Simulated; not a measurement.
W V, 70 electrons, occupied as [Xe] 4f14 5d2.

All-electron calculation, Dirac Kohn-Sham, PBEsol, spin-unpolarised, spherical densities, finite nucleus; open shells fill j = l - 1/2 first; Fermi nuclear charge, rms radius 5.3658 fm. Program: a radial shooting solver on a logarithmic mesh with Libxc functionals.

Energy parts (Ry):
total: -32310.8123
kinetic: 36383.4993
electron-nucleus: -80480.9223
Hartree: 12424.5780
exchange-correlation: -637.9672

Orbitals (lengths in bohr, moments of r in powers of bohr; <r^-3> diverges for s and p1/2; r(max) is where P^2 peaks):
orbital  occ.  eigenvalue (Ry)      <r>  <r^-3>   <1/r>   r(max)  small-component weight
1s1/2       2        -5100.051  0.01835       -   87.01  0.01146                7.78e-02
2s1/2       2        -882.3789  0.07697       -   21.18  0.06590                1.76e-02
2p1/2       2        -844.2088  0.06366       -   21.15  0.04897                1.77e-02
2p3/2       4        -744.8456  0.07162   16320   17.77  0.05581                1.60e-02
3s1/2       2        -205.6354   0.2006       -   7.772   0.1856                5.80e-03
3p1/2       2        -188.5812   0.1906       -   7.690   0.1737                5.75e-03
3p3/2       4        -167.0975   0.2054    3691   6.815   0.1878                5.25e-03
3d3/2       4        -138.2826   0.1797   638.3   6.710   0.1470                5.14e-03
3d5/2       6        -133.6085   0.1842   542.9   6.503   0.1509                5.00e-03
4s1/2       2        -44.91705   0.4496       -   3.268   0.4212                1.91e-03
4p1/2       2        -37.83805   0.4547       -   3.158   0.4208                1.82e-03
4p3/2       4        -32.85312   0.4880   856.6   2.853   0.4505                1.63e-03
4d3/2       4        -21.20399   0.5048   129.8   2.638   0.4471                1.44e-03
4d5/2       6        -20.28535   0.5163   108.0   2.565   0.4565                1.39e-03
4f5/2       6         -5.70303   0.6002   19.69   2.105   0.4259                9.85e-04
4f7/2       8         -5.53794   0.6095   18.76   2.074   0.4309                9.63e-04
5s1/2       2         -8.94300    1.060       -   1.273   0.9617                4.34e-04
5p1/2       2         -6.81781    1.158       -   1.150    1.029                3.62e-04
5p3/2       4         -6.06527    1.251   127.8   1.048    1.111                3.13e-04
5d3/2       2         -3.23208    1.640   11.54  0.7822    1.381                1.80e-04
5d5/2       0         -3.15200    1.678   9.535  0.7624    1.414                1.72e-04

The highest occupied level is 5d3/2 at -43.975 eV. For comparison, the ionisation energy in NIST's Atomic Spectra Database is 51.6 eV (semi-empirical). In exact Kohn-Sham theory the highest level is minus the ionisation energy, but local and semilocal functionals leave it too shallow, through self-interaction and a potential that decays too fast; potentials with the right tail come closer.

Beside tabulated values, note that spin-unpolarised runs miss the spin-polarisation part of the exchange energy of open shells.

The calculation behind this needed 0.16 s of wall time on one thread of Arm Neoverse V2. The host was shared with other jobs, which can slow a run.
